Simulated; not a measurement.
Reactions of CH4FNOSi (`N=C(F)O[SiH3]`).

Calculated with an electronic-structure code (gas phase, PBE0-D4/def2-TZVP geometries, no zero-point term in ΔE). CCSD(T)/CBS adds triple-zeta CCSD(T) − MP2 to the extrapolated MP2 energy (def2 sets, frozen cores). This one scheme is used for every species, atoms too. DFT in def2-TZVPP. No spin–orbit coupling; open shells (•) take unrestricted orbitals. Spin–orbit coupling would lower the free atoms: a little for C, F, O, Si. Bonds to Sc are less sure, by a few kJ/mol each and by 10 to 20 or more in all where they break to atoms, as the def2 sets lack core-valence functions. Scalar relativity is left out up to krypton. One conformer a species, not always the lowest.

| reaction | CCSD(T)/CBS(def2) (kJ/mol) |
| --- | --- |
| `N=C(F)O[SiH3]` → `O/C(F)=N/[SiH3]` | 16 |
| `N=C(F)O[SiH3]` → `NC(=O)[SiH2]F` | -146 |
| `N=C(F)O[SiH3]` + `OC(F)[SiH3]` → `FC([SiH3])O[SiH3]` + `N=C(O)F` | ? |
| `N=C(F)O[SiH3]` + `[NH2][Sc]([OH])[O][SiH3]` → `[NH2][Sc]([O][SiH3])[O][SiH3]` + `N=C(O)F` | -48 |
| `N=C(F)O[SiH3]` → `NC1(F)O[SiH2]1` | 95 |
| `N=C(F)O[SiH3]` + NH₃ → `N=C(N)O[SiH3]` + H–F | -43 |
| `N=C(F)O[SiH3]` → `N=C(O)F` + `[SiH2]` | ? |
| `N=C(F)O[SiH3]` + SiH₄ → `N=C([SiH3])O[SiH3]` + H–F | -56 |
| `N=C(F)O[SiH3]` + BH₃ → `BC(=N)F` + `O[SiH3]` | -45 |
| `N=C(F)O[SiH3]` → C• + F• + 4 H• + N• + O• + Si• | ? |

(1) Fill in the missing values. (Estimate.)

Largest T1 diagnostic: 0.015, for `NC(=O)[SiH2]F`.

Results:

(1) Computed: `N=C(F)O[SiH3]` + `OC(F)[SiH3]` → `FC([SiH3])O[SiH3]` + `N=C(O)F`: -16.7 kJ/mol; `N=C(F)O[SiH3]` → `N=C(O)F` + `[SiH2]`: +301.0 kJ/mol; `N=C(F)O[SiH3]` → C• + F• + 4 H• + N• + O• + Si•: +3340.9 kJ/mol.

Wall times of runs on species here (2 to 14 atoms): PBE0-D4/def2-TZVPP single point (18 runs), 0.15 to 7.5 s each on 2 to 4 threads, plus one NVIDIA H100 GPU for 2 of the runs; PBE0-D4/def2-TZVP vibrational analysis (16 runs), 0.9 s to 3.4 min each on 2 to 4 threads, plus one NVIDIA H100 GPU for 2 of the runs. They ran on various AMD EPYC, Arm Neoverse and Intel Xeon processors (where recorded). Some hosts and some GPUs were shared, so the times are rough. The program was a development build.
